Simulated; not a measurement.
Species: H$_{4}$S$_{2}$, net charge 1, doublet state. SMILES: S.[SH2+]

Atoms: S1, H2, H3, S4, H5, H6. Bonds: S1-H2, S1-H3, S4-H5, S4-H6. The two H$_{2}$S units are equivalent and joined by a long two-centre, three-electron S1-S4 bond (a hemibond); they share the charge and the unpaired electron equally, although the SMILES puts both on one unit.

Optimised bond lengths (Å) and angles (degrees) at several levels: r2SCAN/def2-TZVP with the program; B3LYP-D3(BJ)/def2-TZVP with the program; PBE0/def2-TZVP with the program; wB97X-V/def2-TZVP with the program; MP2/def2-TZVP with the program.

```json
[
 {"coordinate": "S1-H2", "r2SCAN/def2-TZVP": "1.351", "B3LYP-D3(BJ)/def2-TZVP": "1.350", "PBE0/def2-TZVP": "1.350", "wB97X-V/def2-TZVP": "1.346", "MP2/def2-TZVP": "(withheld)"},
 {"coordinate": "H2-S1-H3", "r2SCAN/def2-TZVP": "92.3", "B3LYP-D3(BJ)/def2-TZVP": "92.9", "PBE0/def2-TZVP": "92.7", "wB97X-V/def2-TZVP": "93.2", "MP2/def2-TZVP": "(withheld)"}
]
```

Question: Some entries are withheld; supply them.

Answer: 
- S1-H2, MP2/def2-TZVP: 1.345
- H2-S1-H3, MP2/def2-TZVP: 93.1
